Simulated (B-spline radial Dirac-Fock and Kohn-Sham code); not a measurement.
The M5-N45N45 Auger spectrum of Bk⁴⁺

System: Bk⁴⁺ in the configuration [Rn] 5f7, inside a Watson sphere of charge -4 and radius 2.2 Å (a model of the Madelung potential; inside it an electron's potential energy is raised by 26.2 eV).

Calculated with a B-spline atomic structure program, using multi-electron Dirac-Fock with separately optimised hole states, Breit and Lamb-shift corrections added in first order. The two-hole levels come from diagonalising the Coulomb interaction among the jj configurations; intensities are independent-particle Coulomb rates. Kinetic energies are from the vacuum level. Correlation and solid-state effects are left out. Open outer shells are spectators and are not coupled to the holes.

| kinetic energy (eV) | J | leading jj holes (weight) | leading LS term (weight) |
| --- | --- | --- | --- |
| 2129.0 | 0 | N4N4 (0.99) | ³P0 (0.52) |
| 2141.8 | 2 | N4N4 (1.00) | ³F2 (0.62) |
| 2193.2 | 4 | N4N5 (1.00) | ¹G4 (0.85) |
| 2194.0 | 1 | N4N5 (1.00) | ³P1 (1.00) |
| 2196.2 | 2 | N4N5 (1.00) | ³P2 (0.51) |
| 2201.3 | 3 | N4N5 (1.00) | ³F3 (1.00) |
| 2241.5 | 0 | N5N5 (0.99) | ¹S0 (0.52) |
| 2252.2 | 2 | N5N5 (1.00) | ¹D2 (0.49) |
| 2256.7 | 4 | N5N5 (1.00) | ³F4 (0.85) |

The intensity is shared as follows: 2256.7 eV 26.7 %, 2193.2 eV 21.4 %, 2252.2 eV 18.9 %, 2201.3 eV 10.4 %, 2196.2 eV 9.9 %, 2194.0 eV 6.4 %, 2241.5 eV 5.6 %, 2141.8 eV 0.5 %, 2129.0 eV 0.2 %.

The strongest line, by its leading LS label ³F4, lies at 2256.7 eV. The mean weight of the leading component is 1.00 in jj and 0.71 in LS coupling, so jj labels describe these levels better.
